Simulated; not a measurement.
Results of a calculation; reference values are marked as such.
Removal energies from the radium ion Ra+, [Rn] 7s1, by Delta-SCF beside the eigenvalue of the level emptied. Code: a radial shooting solver on a logarithmic mesh with Libxc functionals. Model: scalar-relativistic Kohn-Sham, BLYP, spin-polarised, spherical densities, finite nucleus; Fermi nuclear charge, rms radius of each element as measured or else 0.836 A^(1/3) + 0.57 fm. Open shells are filled with parallel spins first.

removed from         final configuration  Delta-SCF (eV)  -eigenvalue (eV)
7s                                  [Rn]          10.307             7.896
6p                          [Hg] 6p5 7s1          26.468            21.894
6s            [Xe] 4f14 5d10 6s1 6p6 7s1          45.715            40.348
5d             [Xe] 4f14 5d9 6s2 6p6 7s1          82.454            74.595

Run times: 5 timed runs behind this took 0.39 to 0.42 s of wall time each (median 0.4 s), on one thread (processor not recorded).
